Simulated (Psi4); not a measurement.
CH3BF2O (SMILES COB(F)F), singlet, geometry from GFN2-xTB. Base run: CCSD(T)/cc-pVDZ in Psi4 1.11.

The Psi4 input:
```
memory 2 GB

molecule {
0 1
  B    -0.06450135    0.03849287    0.51313325
  F    -0.50268738   -0.43334082    1.66421008
  F     0.54668294    1.21823972    0.56842808
  O    -0.24637014   -0.65386607   -0.59000150
  C     0.17735275   -0.25399770   -1.88263039
  H     0.85613437   -1.01752216   -2.26425324
  H    -0.70433167   -0.19702247   -2.52195543
  H     0.68158869    0.71290487   -1.85740671
}

set basis cc-pvdz
set freeze_core true

energy('ccsd(t)')
print_variables()
```

Variants of this job, named by their change:

```tsv
change	ΔE vs base (mEh)	MP2 correlation (Eh)	basis functions	core-seconds (rough)
base	0.000	-0.77311	85	90
method = ccsd	?	-0.77311	85	50
method = mp3	?	-0.77308	85	8
method = mp2	42.419	-0.77308	85	5
method = fno-ccsd(t)	0.000	-0.77311	85	70
method = mp4	-2.260	-0.77311	85	50
method = qcisd(t)	-0.810	-0.77311	85	60
method = dlpno-mp2	42.531	-0.77297	85	7
```

Task: Complete the blanks.

Result: 
- method = ccsd, ΔE vs base (mEh): 16.650
- method = mp3, ΔE vs base (mEh): 28.384
